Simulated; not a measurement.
Os IX, configuration [Xe] 4f14.

Calculated with a radial shooting solver on a logarithmic mesh with Libxc functionals: scalar-relativistic Kohn-Sham, HCTH/407, spin-polarised, spherical densities, point nucleus.

Energy parts (Ry):
total: -34497.5899
kinetic: 38243.1540
electron-nucleus: -84899.5349
Hartree: 12847.8889
exchange-correlation: -689.0978

Orbitals (lengths in bohr, moments of r in powers of bohr):
| orbital | occ. | eigenvalue (Ry) | <1/r> | <r^4> |
|---|---|---|---|---|
| 1s | 2 | -5437.649 | 90.47 | 5.123e-07 |
| 2s | 2 | -955.1835 | 21.18 | 0.00007620 |
| 2p | 6 | -833.1602 | 19.06 | 0.00006057 |
| 3s | 2 | -229.1754 | 7.851 | 0.002779 |
| 3p | 6 | -193.3376 | 7.215 | 0.003012 |
| 3d | 10 | -153.3483 | 6.811 | 0.002316 |
| 4s | 2 | -55.32459 | 3.350 | 0.06390 |
| 4p | 6 | -43.55707 | 3.037 | 0.08507 |
| 4d | 10 | -28.95092 | 2.714 | 0.1207 |
| 4f | 14 | -12.65430 | 2.268 | 0.2715 |
| 5s | 2 | -15.21834 | 1.382 | 1.583 |
| 5p | 6 | -12.00646 | 1.208 | 2.564 |
| 5d | 0 | -8.06829 | 0.9680 | 5.946 |
| 5f | 0 | -4.60717 | 0.6555 | 26.95 |
| 6s | 0 | -6.55537 | 0.6711 | 24.51 |
| 6p | 0 | -5.51186 | 0.5993 | 38.46 |

The highest occupied level is 5p at -163.36 eV. The density falls to 0.001 e/bohr^3 at r = 2.40 bohr.

Timing: the run behind this took 0.33 s of wall time on one thread (processor not recorded).
